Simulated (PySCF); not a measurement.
Members of one family of related compounds. Computed, not measured: TDDFT CAM-B3LYP/def2-SVPD, vertical, gas phase, core orbitals frozen in the response (PySCF). Geometries: PBE0-D3(BJ)/def2-SVP; one conformer of each isolated species. Triplets are in the Tamm–Dancoff approximation. 'Strongest' means the level of largest summed f among the lowest 10 singlets; it needn't be the same kind of state in each. Relativistic effects are left out although some hold elements past zinc.

**Question.** Rank by computed LUMO energy, highest first.
A. `Nc1ccc(B(O)O)nc1`
B. `OB(O)c1ccc(S)cn1`
C. `OB(O)c1ccc(Br)cn1`
D. `Cc1ccc(B(O)O)nc1`

**Answer.** A (0.14 eV), D (-0.16 eV), B (-0.29 eV), C (-0.77 eV).

| SMILES | LUMO (eV) | f (strongest) | strongest (eV) | S1 (eV) | f (S1) | S1 mainly |
| --- | --- | --- | --- | --- | --- | --- |
| Nc1ccc(B(O)O)nc1 | 0.14 | 0.45 | 7.12 | 4.72 | 0.084 | H→L (77%) |
| Cc1ccc(B(O)O)nc1 | -0.16 | 0.64 | 7.17 | 4.92 | 0.004 | H-1→L (96%) |
| OB(O)c1ccc(S)cn1 | -0.29 | 0.30 | 5.20 | 4.58 | 0.004 | H-1→L (90%) |
| OB(O)c1ccc(Br)cn1 | -0.77 | 0.35 | 7.00 | 4.87 | 0.003 | H-1→L (92%) |

H and L stand for HOMO and LUMO.

Run times: 4 timed runs behind this (TDDFT CAM-B3LYP/def2-SVPD; inputs of 15 to 18 atoms) needed 2.8 to 11 min of wall time each, on one thread of Arm Neoverse N1 or Arm Neoverse V1. The hosts were shared with other jobs, which can slow a run.
